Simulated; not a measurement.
All-electron atom: the californium ion Cf56+ in [Kr] 4d6.

Method: scalar-relativistic Kohn-Sham, PBE, spin-polarised, spherical densities, finite nucleus; open shells are filled with parallel spins first (spin-orbit coupling, left out, can overturn this in heavy ions); Fermi nuclear charge, rms radius 5.84 fm (estimated from 0.836 A^(1/3) + 0.57 fm); computed with a radial shooting solver on a logarithmic mesh with Libxc functionals.

Energy parts (Ry):
total: -61060.8489
kinetic: 74762.7125
electron-nucleus: -146742.7757
Hartree: 11726.9105
exchange-correlation: -807.6962

Orbitals (lengths in bohr, moments of r in powers of bohr; <r^-3> diverges for s and p1/2):
orbital  occ.  eigenvalue (Ry)  <r^-3>      <r>
1s up       1        -10181.28       -  0.01240
1s down     1        -10181.27       -  0.01240
2s up       1        -2131.699       -  0.05197
2s down     1        -2131.228       -  0.05197
2p up       3        -1771.580   62490  0.04933
2p down     3        -1771.165   62510  0.04932
3s up       1        -708.7780       -   0.1332
3s down     1        -708.5406       -   0.1331
3p up       3        -609.4742   15960   0.1383
3p down     3        -609.2105   15960   0.1382
3d up       5        -533.4607    1670   0.1258
3d down     5        -533.0565    1669   0.1258
4s up       1        -324.0870       -   0.2694
4s down     1        -322.9664       -   0.2694
4p up       3        -288.2129    5345   0.2853
4p down     3        -287.1165    5334   0.2855
4d up       5        -258.0629   551.9   0.2841
4d down     1        -256.9596   551.5   0.2843
5s up       0        -183.9205       -   0.4642
5s down     0        -183.4145       -   0.4650
5p up       0        -167.8427    2330   0.4915
5p down     0        -167.3803    2321   0.4923

The highest occupied level is 4d down at -3496.1 eV. Spin moment in Bohr magnetons: 4.

The calculation behind this needed 0.2 s of wall time on one thread (processor not recorded).
